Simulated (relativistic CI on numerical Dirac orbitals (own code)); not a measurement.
**Inner-shell lines of Fl⁷⁹⁺**

Computed by Dirac-Coulomb-Breit CI, separate exchange-only KLI orbitals for each configuration, QED by a radiative potential, valence Slater integrals scaled by 0.85 (own radial code, finite nucleus).

CI space (outside the closed core [Ne] 3s2 3d10): 3p6.4s2.4p5, 3p5.4s2.4p5.4d, 3p5.4s2.4p5.5s, 3p5.4s2.4p5.5d, 3p5.4s.4p6.5d, 3p5.4s.4p6.5s, 3p6.4s.4p6. Levels of other configurations are missing.

The table holds the strongest lines. The upper levels have an inner-shell vacancy. Auger decay, open to those above the ionisation limit, is not computed, and radiative decays to configurations outside the model are missing too. Absolute energies can be off by a few tenths of a per cent, and at this charge the scaling can make term splittings too narrow, so close lines can change order. LS names give the leading component, which can be well under half, for lower levels too. Brackets number the levels in order of energy.

```
 E (eV)                        Upper                    Lower   A (s⁻¹)  gA (s⁻¹)
 6845.4   3p5.4s2.4p5.4d 2D_5/2 [18]  3p6.4s2.4p5 2P°_3/2 [1]  1.02e+14  6.12e+14
 6849.6   3p5.4s2.4p5.4d 2P_3/2 [19]  3p6.4s2.4p5 2P°_3/2 [1]  1.23e+14  4.91e+14
 6853.5   3p5.4s2.4p5.4d 2D_5/2 [21]  3p6.4s2.4p5 2P°_3/2 [1]  7.33e+14  4.40e+15
 6857.9   3p5.4s2.4p5.4d 2P_1/2 [23]  3p6.4s2.4p5 2P°_3/2 [1]  5.41e+14  1.08e+15
 6860.4   3p5.4s2.4p5.4d 2P_3/2 [26]  3p6.4s2.4p5 2P°_3/2 [1]  7.40e+14  2.96e+15
 6860.8   3p5.4s2.4p5.4d 2P_1/2 [40]  3p6.4s2.4p5 2P°_1/2 [2]  8.72e+14  1.74e+15
 6863.7   3p5.4s2.4p5.4d 2D_3/2 [42]  3p6.4s2.4p5 2P°_1/2 [2]  8.26e+14  3.30e+15
 6884.4   3p5.4s2.4p5.4d 2P_1/2 [28]  3p6.4s2.4p5 2P°_3/2 [1]  2.96e+14  5.93e+14
 8397.3   3p5.4s2.4p5.5s 2D_5/2 [49]  3p6.4s2.4p5 2P°_3/2 [1]  8.15e+13  4.89e+14
 8415.6   3p5.4s2.4p5.5s 2D_3/2 [83]  3p6.4s2.4p5 2P°_1/2 [2]  9.04e+13  3.62e+14
 9231.2   3p5.4s2.4p5.5d 2D_5/2 [66]  3p6.4s2.4p5 2P°_3/2 [1]  1.71e+14  1.03e+15
 9232.3   3p5.4s2.4p5.5d 2S_1/2 [68]  3p6.4s2.4p5 2P°_3/2 [1]  3.99e+14  7.98e+14
 9232.8   3p5.4s2.4p5.5d 2P_3/2 [69]  3p6.4s2.4p5 2P°_3/2 [1]  2.13e+14  8.51e+14
 9233.9   3p5.4s2.4p5.5d 2D_5/2 [70]  3p6.4s2.4p5 2P°_3/2 [1]  6.86e+13  4.12e+14
 9236.0   3p5.4s2.4p5.5d 2P_3/2 [72]  3p6.4s2.4p5 2P°_3/2 [1]  8.23e+13  3.29e+14
 9248.3  3p5.4s.4p6.5d 2P°_3/2 [126]    3p6.4s.4p6 2S_1/2 [3]  2.65e+14  1.06e+15
 9248.4  3p5.4s.4p6.5d 2P°_1/2 [128]    3p6.4s.4p6 2S_1/2 [3]  4.52e+14  9.04e+14
 9249.1   3p5.4s2.4p5.5d 2D_5/2 [77]  3p6.4s2.4p5 2P°_3/2 [1]  1.94e+14  1.16e+15
 9249.7   3p5.4s2.4p5.5d 2P_3/2 [78]  3p6.4s2.4p5 2P°_3/2 [1]  1.73e+14  6.92e+14
 9251.9  3p5.4s2.4p5.5d 2D_3/2 [111]  3p6.4s2.4p5 2P°_1/2 [2]  2.18e+14  8.74e+14
 9252.8  3p5.4s2.4p5.5d 2P_1/2 [113]  3p6.4s2.4p5 2P°_1/2 [2]  4.64e+14  9.27e+14
 9253.0  3p5.4s2.4p5.5d 2D_3/2 [115]  3p6.4s2.4p5 2P°_1/2 [2]  2.41e+14  9.63e+14
 9253.4  3p5.4s.4p6.5d 2P°_3/2 [131]    3p6.4s.4p6 2S_1/2 [3]  1.92e+14  7.67e+14
 9678.7   3p5.4s2.4p5.4d 4P_1/2 [88]  3p6.4s2.4p5 2P°_3/2 [1]  1.93e+14  3.87e+14
 9682.3   3p5.4s2.4p5.4d 2D_5/2 [89]  3p6.4s2.4p5 2P°_3/2 [1]  1.94e+14  1.17e+15
 9683.4   3p5.4s2.4p5.4d 2P_3/2 [90]  3p6.4s2.4p5 2P°_3/2 [1]  2.25e+14  8.99e+14
 9685.3  3p5.4s2.4p5.4d 2D_3/2 [134]  3p6.4s2.4p5 2P°_1/2 [2]  2.17e+14  8.67e+14
 9702.9  3p5.4s2.4p5.4d 2P_1/2 [135]  3p6.4s2.4p5 2P°_1/2 [2]  2.30e+14  4.61e+14
12161.4  3p5.4s2.4p5.5d 2D_5/2 [147]  3p6.4s2.4p5 2P°_3/2 [1]  1.02e+14  6.15e+14
12165.0  3p5.4s2.4p5.5d 2F_5/2 [150]  3p6.4s2.4p5 2P°_3/2 [1]  6.27e+13  3.76e+14
12165.3  3p5.4s2.4p5.5d 2P_3/2 [151]  3p6.4s2.4p5 2P°_3/2 [1]  1.60e+14  6.39e+14
12165.6  3p5.4s2.4p5.5d 2D_3/2 [167]  3p6.4s2.4p5 2P°_1/2 [2]  1.09e+14  4.35e+14
12167.6  3p5.4s2.4p5.5d 2P_1/2 [168]  3p6.4s2.4p5 2P°_1/2 [2]  1.68e+14  3.35e+14
12173.5  3p5.4s.4p6.5d 4D°_1/2 [176]    3p6.4s.4p6 2S_1/2 [3]  1.65e+14  3.31e+14
12173.8  3p5.4s.4p6.5d 2P°_3/2 [177]    3p6.4s.4p6 2S_1/2 [3]  1.55e+14  6.19e+14
```

Timing: the run behind this took 0.41 s of wall time on one thread (processor not recorded).
